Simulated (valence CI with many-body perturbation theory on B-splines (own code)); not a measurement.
**E1 transitions of Fm93+**

Method: relativistic CI+MBPT: five valence electrons over a frozen Dirac-Fock core [He], radial functions for each j: 9 s, 9 p, 8 d, 6 f, 3 g, 1 h, with the one-electron correlation potential Σ1, the two-electron term Σ2, the three-electron term Σ3, Breit, model QED; selected CI, second order for the rest (own B-spline code, finite nucleus).

No measured spectrum was set against this ion. As an estimate, large intervals hold to a few tenths of a per cent, small ones and those within an open d or f shell to about a per cent. Among the levels kept, up to 1500 cm⁻¹ of a level comes from second order outside the variational space, and about a tenth of that is noise between levels of different J, which matters for small intervals.

Lines 1 to 50 of 277 in falling wavelength, among levels below 24836 eV, chosen from the strongest by gf and those to the six lowest levels. Wavelengths and rates use the calculated energies. Electric multipoles are in the length gauge, E1 and E2 with the static RPA response of the core. Weak lines are less certain than strong ones. Lines between different terms over intervals too small for the method are left out, as are lines whose strength nearly cancels. The highest levels of a list are the least certain.

Levels are named by their leading jj configuration (3d3/2^4 stands for four electrons in 3d with j = 3/2), which in mixed levels can hold well under half, so a name can repeat and another be missing. Letters in brackets count levels of one name in rising energy.

```tsv
λ vac (Å)	Upper	Lower	A (s⁻¹)	log gf	Branch %
127.6	(2s^2 2p1/2^2 4f7/2) J=7/2	(2s^2 2p1/2^2 4d5/2) J=5/2	1.16e+10	-0.65	0.0
64.27	(2s^2 2p1/2^2 4f5/2) J=5/2	(2s^2 2p1/2^2 4d3/2) J=3/2	8.39e+10	-0.51	0.0
55.47	(2s^2 2p1/2^2 4d5/2) J=5/2	(2s^2 2p1/2^2 4p3/2) J=3/2	2.18e+11	-0.22	0.0
24.81	(2s 2p1/2^2 2p3/2 3d5/2) J=9/2	(2s^2 2p1/2 2p3/2 3d5/2) J=7/2 [a]	2.68e+11	-0.61	15.7
24.76	(2s 2p1/2^2 2p3/2 3d5/2) J=7/2	(2s^2 2p1/2 2p3/2 3d5/2) J=5/2 [b]	1.80e+11	-0.88	0.0
24.41	(2s^2 2p1/2 2p3/2 3d5/2) J=3/2 [b]	(2s^2 2p1/2 2p3/2 3p3/2) J=1/2 [b]	2.77e+11	-1.00	0.0
23.65	(2s 2p1/2^2 2p3/2 3d5/2) J=5/2	(2s 2p1/2^2 2p3/2 3p3/2) J=5/2 [a]	2.31e+11	-0.94	0.0
23.52	(2s^2 2p1/2 2p3/2 3d5/2) J=5/2 [b]	(2s^2 2p1/2 2p3/2 3p3/2) J=5/2 [b]	1.53e+11	-1.12	0.0
23.43	(2s 2p1/2^2 2p3/2 3d5/2) J=7/2	(2s 2p1/2^2 2p3/2 3p3/2) J=5/2 [a]	3.43e+11	-0.65	0.0
23.40	(2s 2p1/2^2 2p3/2 3d5/2) J=3/2	(2s 2p1/2^2 2p3/2 3p3/2) J=1/2 [a]	2.39e+11	-1.10	0.0
23.37	(2s^2 2p1/2 2p3/2 3d5/2) J=7/2 [b]	(2s^2 2p1/2 2p3/2 3p3/2) J=5/2 [b]	5.40e+11	-0.45	0.0
23.22	(2s^2 2p1/2^2 3d5/2) J=5/2	(2s^2 2p1/2^2 3p3/2) J=3/2	6.94e+11	-0.47	0.0
23.21	(2s^2 2p1/2 2p3/2 3d5/2) J=5/2 [b]	(2s^2 2p1/2 2p3/2 3p3/2) J=3/2 [b]	4.44e+11	-0.67	0.0
23.11	(2s 2p1/2^2 2p3/2 3d5/2) J=9/2	(2s 2p1/2^2 2p3/2 3p3/2) J=7/2	4.16e+11	-0.48	24.4
22.97	(2s^2 2p1/2 2p3/2 3d5/2) J=9/2	(2s^2 2p1/2 2p3/2 3p3/2) J=7/2	7.11e+11	-0.25	36.7
22.78	(2s^2 2p1/2 2p3/2 3d5/2) J=7/2 [a]	(2s^2 2p1/2 2p3/2 3p3/2) J=5/2 [a]	7.53e+11	-0.33	0.5
22.57	(2s 2p1/2^2 2p3/2 3d5/2) J=5/2	(2s 2p1/2^2 2p3/2 3p3/2) J=3/2 [a]	3.31e+11	-0.82	0.0
22.42	(2s^2 2p1/2 2p3/2 3d5/2) J=5/2 [a]	(2s^2 2p1/2 2p3/2 3p3/2) J=3/2 [a]	5.03e+11	-0.64	0.0
22.36	(2s 2p1/2^2 2p3/2^2) J=5/2	(2s^2 2p1/2 2p3/2^2) J=5/2	4.40e+10	-1.70	0.1
22.26	(2s^2 2p1/2 2p3/2 3d5/2) J=3/2 [a]	(2s^2 2p1/2 2p3/2 3p3/2) J=1/2 [a]	4.85e+11	-0.84	0.0
21.80	(2s 2p1/2^2 2p3/2 3d5/2) J=3/2	(2s 2p1/2^2 2p3/2 3p3/2) J=3/2 [a]	4.44e+11	-0.90	0.0
21.66	(2s 2p1/2^2 2p3/2^2) J=5/2	(2s^2 2p1/2 2p3/2^2) J=3/2	5.75e+10	-1.61	0.1
21.51	(2s^2 2p1/2 2p3/2 3d5/2) J=7/2 [b]	(2s^2 2p1/2 2p3/2 3p3/2) J=7/2	1.84e+11	-0.99	0.0
21.47	(2s 2p1/2^2 2p3/2 3d5/2) J=7/2	(2s 2p1/2^2 2p3/2 3p3/2) J=7/2	1.70e+11	-1.03	0.0
20.80	(2s^2 2p1/2 2p3/2 3d5/2) J=3/2 [b]	(2s^2 2p1/2 2p3/2 3p3/2) J=3/2 [a]	4.08e+11	-0.98	0.0
19.68	(2s 2p1/2^2 2p3/2^2) J=1/2	(2s^2 2p1/2 2p3/2^2) J=1/2	1.41e+11	-1.79	0.1
17.14	(2s 2p1/2^2 2p3/2^2) J=3/2	(2s^2 2p1/2 2p3/2^2) J=5/2	1.69e+11	-1.53	0.0
16.72	(2s 2p1/2^2 2p3/2^2) J=3/2	(2s^2 2p1/2 2p3/2^2) J=3/2	4.72e+10	-2.10	0.0
15.70	(2s^2 2p1/2^2 4d3/2) J=3/2	(2s^2 2p1/2^2 4p1/2) J=1/2	7.51e+12	0.05	1.1
15.33	(2s^2 2p1/2^2 4p3/2) J=3/2	(2s^2 2p1/2^2 4s) J=1/2	9.20e+12	0.11	5.4
6.699	(2s^2 2p1/2 2p3/2 3d5/2) J=5/2 [b]	(2s 2p1/2^2 2p3/2 3s) J=3/2 [b]	1.70e+12	-1.16	0.0
6.644	(2s^2 2p1/2 2p3/2 3d3/2) J=5/2 [b]	(2s^2 2p1/2 2p3/2 3p1/2) J=3/2 [b]	1.42e+13	-0.25	0.2
6.620	(2s^2 2p1/2 2p3/2 3d3/2) J=3/2 [b]	(2s^2 2p1/2 2p3/2 3p1/2) J=3/2 [b]	1.40e+13	-0.43	0.2
6.562	(2s^2 2p1/2 2p3/2 3d3/2) J=1/2 [b]	(2s^2 2p1/2 2p3/2 3p1/2) J=3/2 [b]	1.67e+13	-0.67	0.2
6.489	(2s 2p1/2^2 2p3/2 3d3/2) J=5/2 [a]	(2s 2p1/2^2 2p3/2 3p1/2) J=3/2 [a]	1.15e+13	-0.36	1.8
6.477	(2s 2p1/2^2 2p3/2 3d3/2) J=5/2 [a]	(2s 2p1/2^2 2p3/2 3p1/2) J=5/2	1.32e+13	-0.30	2.1
6.469	(2s 2p1/2^2 2p3/2 3d3/2) J=3/2 [b]	(2s 2p1/2^2 2p3/2 3p1/2) J=3/2 [b]	1.08e+13	-0.57	0.9
6.468	(2s^2 2p1/2 2p3/2 3d3/2) J=5/2 [a]	(2s^2 2p1/2 2p3/2 3p1/2) J=5/2	5.76e+12	-0.66	0.9
6.467	(2s 2p1/2^2 2p3/2 3d3/2) J=3/2 [b]	(2s 2p1/2^2 2p3/2 3p1/2) J=1/2	1.37e+13	-0.46	1.2
6.464	(2s 2p1/2^2 2p3/2 3p3/2) J=3/2 [a]	(2s 2p1/2^2 2p3/2 3s) J=3/2 [a]	2.51e+13	-0.20	2.5
6.462	(2s^2 2p1/2^2 3d3/2) J=3/2	(2s^2 2p1/2^2 3p1/2) J=1/2	2.49e+13	-0.21	2.7
6.454	(2s 2p1/2^2 2p3/2 3d3/2) J=3/2 [a]	(2s 2p1/2^2 2p3/2 3p1/2) J=3/2 [a]	2.00e+13	-0.30	1.6
6.452	(2s 2p1/2^2 2p3/2 3d3/2) J=5/2 [b]	(2s 2p1/2^2 2p3/2 3p1/2) J=3/2 [b]	2.51e+13	-0.03	3.3
6.443	(2s 2p1/2^2 2p3/2 3d3/2) J=7/2	(2s 2p1/2^2 2p3/2 3p1/2) J=5/2	2.50e+13	0.09	8.3
6.442	(2s 2p1/2^2 2p3/2 3d3/2) J=3/2 [a]	(2s 2p1/2^2 2p3/2 3p1/2) J=5/2	5.23e+12	-0.89	0.4
6.438	(2s^2 2p1/2 2p3/2 3d3/2) J=5/2 [a]	(2s^2 2p1/2 2p3/2 3p1/2) J=3/2 [a]	1.91e+13	-0.15	2.9
6.437	(2s^2 2p1/2 2p3/2 3p3/2) J=1/2 [a]	(2s^2 2p1/2 2p3/2 3s) J=3/2 [b]	8.44e+12	-0.98	16.6
6.431	(2s^2 2p1/2 2p3/2 3d3/2) J=3/2 [a]	(2s^2 2p1/2 2p3/2 3p1/2) J=3/2 [a]	9.32e+12	-0.64	0.5
6.423	(2s^2 2p1/2 2p3/2 3p3/2) J=3/2 [a]	(2s^2 2p1/2 2p3/2 3s) J=3/2 [b]	2.00e+13	-0.31	37.8
6.417	(2s 2p1/2^2 2p3/2 3d3/2) J=1/2 [a]	(2s 2p1/2^2 2p3/2 3p1/2) J=3/2 [a]	2.58e+13	-0.50	4.2
```

Run time: the run behind this took 2.7 min (wall time) on one thread of Arm Neoverse V1. The host was shared with other jobs, which can slow a run.
